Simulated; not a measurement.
Values are calculated unless marked as measured or tabulated.
Spin polarisation of the 5f6 shell in neutral plutonium. Start: [Rn] 5f(up 3, down 3) 7s2; electrons of 5f are moved from spin down to spin up, other shells keep equal spins. Level of theory: scalar-relativistic Kohn-Sham, PBE, spin-polarised, spherical densities, finite nucleus; Fermi nuclear charge, rms radius of each element as measured or else 0.836 A^(1/3) + 0.57 fm (a radial shooting solver on a logarithmic mesh with Libxc functionals).

\begin{tabular}{lrrrr}
moment (Bohr magnetons) & E - E(0) (eV) & e(5f up) (eV) & e(5f down) (eV) & 7s down minus up (eV) \\ \hline
0 & 0.000 & -1.989 & -1.989 & 0.000 \\
1 & -0.128 & -2.233 & -1.720 & 0.068 \\
2 & -0.513 & -2.450 & -1.425 & 0.136 \\
3 & -1.153 & -2.638 & -1.104 & 0.207 \\
4 & -2.047 & -2.793 & -0.753 & 0.279 \\
5 & -3.194 & -2.907 & -0.367 & 0.356 \\
\end{tabular}

At moment 5 the spin-polarisation energy is -3.194 eV and the 5f exchange splitting 2.540 eV, that is 0.508 eV per Bohr magneton; E = -I m^2/4 would give I = 0.511 eV.

Timing: 7 timed runs behind this took 0.42 to 0.55 s of wall time each (median 0.44 s), on one thread (processor not recorded).
